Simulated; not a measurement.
```yaml
crystal:
  periodic: [false, false, false]
  atoms:
    - {symbol: Mo, position_ang: [1.015023, 0.003444, 0.780427]}
    - {symbol: O, position_ang: [0.994171, -0.331808, 2.440068]}
    - {symbol: O, position_ang: [2.613428, 0.345987, 0.338617]}
    - {symbol: O, position_ang: [-0.134054, 1.482947, 0.443197]}
    - {symbol: C, position_ang: [-0.137196, 2.812611, -0.057626]}
    - {symbol: C, position_ang: [1.024281, 3.058057, -1.010677]}
    - {symbol: C, position_ang: [-1.527041, 3.041864, -0.688577]}
    - {symbol: C, position_ang: [-0.017497, 3.720993, 1.229073]}
    - {symbol: H, position_ang: [1.008200, 4.105249, -1.369453]}
    - {symbol: H, position_ang: [2.003867, 2.878649, -0.522166]}
    - {symbol: H, position_ang: [0.948236, 2.389877, -1.894410]}
    - {symbol: H, position_ang: [-1.642892, 2.374936, -1.566696]}
    - {symbol: H, position_ang: [-1.603858, 4.095240, -1.019583]}
    - {symbol: H, position_ang: [-2.337934, 2.831262, 0.033923]}
    - {symbol: H, position_ang: [0.960644, 3.539459, 1.714621]}
    - {symbol: H, position_ang: [-0.839308, 3.501655, 1.934788]}
    - {symbol: H, position_ang: [-0.082967, 4.772468, 0.886881]}
    - {symbol: O, position_ang: [0.406764, -1.484935, -0.241306]}
    - {symbol: C, position_ang: [-0.078069, -2.812296, -0.108390]}
    - {symbol: C, position_ang: [-0.694109, -3.055740, 1.262727]}
    - {symbol: C, position_ang: [-1.049524, -3.046037, -1.285674]}
    - {symbol: C, position_ang: [1.196446, -3.723152, -0.327914]}
    - {symbol: H, position_ang: [-1.046129, -4.102122, 1.341859]}
    - {symbol: H, position_ang: [0.033761, -2.877088, 2.080181]}
    - {symbol: H, position_ang: [-1.565948, -2.385892, 1.420232]}
    - {symbol: H, position_ang: [-1.930870, -2.383264, -1.166852]}
    - {symbol: H, position_ang: [-1.383247, -4.101338, -1.274240]}
    - {symbol: H, position_ang: [-0.565290, -2.831432, -2.257337]}
    - {symbol: H, position_ang: [1.922007, -3.537315, 0.487507]}
    - {symbol: H, position_ang: [1.660520, -3.507938, -1.308147]}
    - {symbol: H, position_ang: [0.848598, -4.774359, -0.295066]}
basis:
  gaussian: {orbitals: def2-TZVP, initial_orbitals: start.molden}
total_charge: 1
magnetization: {spin_polarized: true, initial_magnetization: 1}
hamiltonian: {xc: pbe0, dispersion: d4}
scf: {omitted_lower_state_checks: [starts]}
output: {orbitals: {seedname: orbitals}}
```

The file start.molden holds the orbitals of an earlier run on this structure, at another level or in another basis.

```sh
$ dft run in.yaml --threads 4 --pin off --events-out ev --progress --plain --max-ram 6963MiB
```

Q: Does this run fit into the memory that it is given?

A: No. It has 520 basis functions, and the program plans for 8 GiB where 7 GiB are given.

Time and hardware: the PBE0-D4/def2-TZVP single point behind this (31 atoms in its input) lasted 16 s of wall time on 4 threads of Arm Neoverse V1. The host was shared with other jobs. The program was a development build.
